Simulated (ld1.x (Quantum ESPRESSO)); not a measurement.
# PBEsol TM dataset for Cm, fully relativistic all-electron reference.

| Quantity | Value |
| --- | --- |
| Element | curium |
| Generator | ld1.x (Quantum ESPRESSO) 7.5 |
| Type | norm-conserving Troullier–Martins (Kleinman–Bylander form) |
| Functional | PBEsol |
| Relativity | fully relativistic |
| Frozen core | [Rn] |
| Valence charge | 10 |
| Reference configuration | 5f7 6d1 7s2 7p0 |
| Partial waves | 7p (bound, empty): rc 3.85 bohr; 6d (bound): rc 3.05 bohr; 5f (bound): rc 1.60 bohr; 7s (bound): rc 2.80 bohr |
| Local potential | the s channel |
| Core correction | a·sin(br)/r model core inside 1.50 bohr |

Open shells are filled in proportion to 2j + 1 (rel_dist='average').

All-electron outer shells of the reference configuration (PBEsol, scalar-relativistic, ld1.x):

```
shell  level (eV)  outermost node (bohr)  outermost maximum (bohr)
   6s      -56.11                   0.72                      1.23
   6p      -25.98                   0.82                      1.49
   5f       -6.81                   0.40                      0.91
   7s       -4.56                   1.60                      3.23
   6d       -2.03                   0.98                      2.25
   7p       -1.08                   2.06                      4.76
```

Results:

```
Cutoffs needed           : 120 Ry and 140 Ry (the cutoffs (Ry, on a coarse ladder) from which the occupation-weighted sum of valence levels, in a spherical-Bessel basis at the reference potential, stays within 10 and 1 mRy of its value at 400 Ry)
Ghost test               : no extra level below or beside the all-electron valence levels (p1/2, p3/2, d3/2, d5/2, f5/2, f7/2, s tested) (spherical-Bessel basis up to 400 Ry, 20 bohr box)
Largest excitation error : -883 meV (all-electron minus pseudo) for 5f6 6d1 7s2 7p0, out of 7 test configurations
```

Generation and tests took about 4 s on one core of a shared server CPU.
